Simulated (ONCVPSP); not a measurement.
## Pseudopotential generation for Eu (Z = 63): ONCV, PBE, fully relativistic.

europium, optimised norm-conserving Vanderbilt (ONCV), made with ONCVPSP 4.0.1 (PBE, fully relativistic). Core [Kr] 4d10 5s2, reference 4f7 5p6 6s1.75 (charge +0.25). Waves: 6s: rc 3.05 bohr, ncon 4, nbas 8, qcut 1.8 1/bohr, 2 projectors, debl 3.3 Ha; 5p: rc 1.90 bohr, ncon 4, nbas 6, qcut 8.8 1/bohr, 2 projectors, debl 3 Ha; d scattering state at 0.46 Ha: rc 2.75 bohr, ncon 4, nbas 8, qcut 4.2 1/bohr, 2 projectors, debl 2.7 Ha; 4f: rc 1.40 bohr, ncon 5, nbas 9, qcut 10.5 1/bohr, 2 projectors, debl 2.5 Ha. Local part: polynomial inside 1.20 bohr (lpopt 5, dvloc0 3 Ha). Core correction: none.

Open shells are filled in proportion to 2j + 1.

All-electron outer shells of the reference configuration (PBE, scalar-relativistic, ld1.x):

```tsv
shell	level (eV)	outermost node (bohr)	outermost maximum (bohr)
5p	-25.22	0.72	1.41
6s	-4.79	1.66	3.56
4f	-4.15	–	0.60
```

Question: Does this generation succeed?

Answer: No. ONCVPSP 4.0.1 stopped with "test_data: must have ncon+3 <= nbas <= ncon+5, l= 1": the input breaks a rule of the program on the basis size: nbas must lie between ncon + 3 and ncon + 5.

Run time: the ONCVPSP run behind this lasted 0.01 s of wall time on one thread (processor not recorded).
